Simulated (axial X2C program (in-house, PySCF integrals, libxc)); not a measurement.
# Spin–orbit effects down a group: molecules with H, PBE0

Computed with an in-house all-electron X2C program for linear molecules (integrals from PySCF), spin-free (one-electron X2C) or two-component (2c: spin–orbit coupling with atomic mean-field Coulomb and Gaunt terms, which also bring small scalar terms), in Dyall basis sets with cores contracted in-house; open shells are unrestricted.

Basis sets: Ds dyall-cv3z, H dyall-v3z, Ni dyall-v3z, Pd dyall-cv3z.

```json
{"molecule": "NiH", "spin-free state": "M_S = 1/2, Λ = 2", "Re (Å)": "1.454", "ωe (cm⁻¹)": "1998.1", "De (eV)": "2.60", "2c state": "Ω = 5/2", "Re 2c (Å)": "1.455", "ωe 2c (cm⁻¹)": "1997.3", "De 2c (eV)": "n/a"}
{"molecule": "PdH", "spin-free state": "M_S = 1/2, Λ = 0", "Re (Å)": "1.533", "ωe (cm⁻¹)": "2022.9", "De (eV)": "2.41", "2c state": "Ω = 1/2", "Re 2c (Å)": "1.534", "ωe 2c (cm⁻¹)": "2014.5", "De 2c (eV)": "2.42"}
{"molecule": "DsH", "spin-free state": "M_S = 1/2, Λ = 2", "Re (Å)": "1.543", "ωe (cm⁻¹)": "2672.6", "De (eV)": "3.12", "2c state": "Ω = 5/2", "Re 2c (Å)": "1.553", "ωe 2c (cm⁻¹)": "2575.5", "De 2c (eV)": "2.81"}
```

(1) Work out the shifts from the spin-free to the two-component result.

Each entry is the lowest single determinant of a limited PBE0 search at one distance. De goes to single-determinant-based atoms at the same level (for ions the charge split of lowest energy) and is withheld (n/a) where an atom does not fit its ground term or J level. Main or longest-lived isotopes. One determinant is a doubtful description, or other states lie close, for NiH; these need not be ground states, and all values refer to the states named. The functionals have no current term, which raises determinants with orbital currents.

Results:

(1) 

```csv
molecule,2c state,ΔRe (Å),Δωe (cm⁻¹),ΔDe (eV)
NiH,Ω = 5/2,0.001,-0.8,n/a
PdH,Ω = 1/2,0.001,-8.4,0.01
DsH,Ω = 5/2,0.010,-97.1,-0.31
```

Shifts of one unit in the last digit are rounding.

Run times: 6 timed runs behind this (inputs of 2 atoms) took 4.2 to 13 s of wall time each (median 5.9 s), on one thread of Intel Xeon Platinum 8581C (Emerald Rapids) or Intel Xeon at 2.3 GHz (where recorded). Some hosts were shared with other jobs, which can slow a run.
